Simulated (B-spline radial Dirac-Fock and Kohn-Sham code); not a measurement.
# Scattering functions of Mt⁷⁰⁺

System: meitnerium as Mt⁷⁰⁺, configuration [Kr] 4d3 (predicted ground configuration).

Method: Dirac-Fock orbitals of the configuration average with a finite nucleus. Computed with a radial B-spline solver. f₀ is the Fourier transform of the spherical electron density, S the Waller-Hartree incoherent function, and s = sin θ/λ.

| s (Å⁻¹) | f₀ | S |
| --- | --- | --- |
| 0 | 39.000 | 0.000 |
| 0.08 | 38.953 | 0.044 |
| 0.1 | 38.927 | 0.068 |
| 0.12 | 38.895 | 0.098 |
| 0.15 | 38.836 | 0.153 |
| 0.18 | 38.764 | 0.219 |
| 0.23 | 38.617 | 0.356 |
| 0.29 | 38.394 | 0.561 |
| 0.36 | 38.073 | 0.854 |
| 0.44 | 37.629 | 1.254 |
| 0.55 | 36.894 | 1.903 |
| 0.69 | 35.774 | 2.865 |
| 0.86 | 34.187 | 4.174 |
| 1.07 | 31.988 | 5.900 |
| 1.33 | 29.098 | 8.051 |
| 1.65 | 25.603 | 10.567 |
| 2.06 | 21.661 | 13.484 |
| 2.57 | 17.893 | 16.613 |
| 3.2 | 14.661 | 19.712 |
| 3.98 | 11.787 | 22.641 |
| 4.96 | 8.976 | 25.556 |
| 6.18 | 6.635 | 28.466 |
| 7.7 | 5.227 | 31.140 |

f₀ starts at the number of electrons, 39, and has fallen to half at s ≈ 2.35 Å⁻¹. The sum of ⟨r²⟩ over the electrons is 0.9914 bohr².
